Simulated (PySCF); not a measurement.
## How methods differ on the ionisation energy of Db⁸³⁺

Db⁸³⁺ [Ar] 3d4 [3d3/2^4, M_J = 0] → Db⁸⁴⁺ [Ar] 3d3 [3d3/2^3, M_J = 3/2], as a difference of total energies. All numbers are calculated (PySCF 2.14, the two-component X2C-1e Hamiltonian, in an even-tempered Gaussian basis (14 s from 36 bohr⁻², ratio 2.8; 13 p from 46 bohr⁻², ratio 2.8; 8 d from 46 bohr⁻², ratio 2.8; 3 f from 150 bohr⁻², ratio 3)). Correlated levels: [Ne] frozen; the 58 highest virtual spinors dropped. "Screened" scales the spin-orbit matrix elements by Boettger's factors to mimic the two-electron term; Breit and QED terms are absent.

```
                    method  ionisation energy (eV)
           GHF (spin-free)                 11840.3
          GMP2 (spin-free)                 11840.4
 GHF (screened spin-orbit)                 12048.9
GMP2 (screened spin-orbit)                 12049.8
```

Breit and QED terms and the two-electron picture change are absent.

The spin-free rows relax to the high-spin LS determinant and lack the spin-orbit shift.

The labels give the starting determinants; with spin-orbit coupling the two ends relaxed to ⟨J²⟩ = 0.00, ⟨L²⟩ = 2.71, ⟨S²⟩ = 2.71 and ⟨J²⟩ = 3.75, ⟨L²⟩ = 7.61, ⟨S²⟩ = 2.28.

For comparison: 12040 ± 190 eV (theoretical estimate listed by NIST; NIST Atomic Spectra Database, ionization energies).
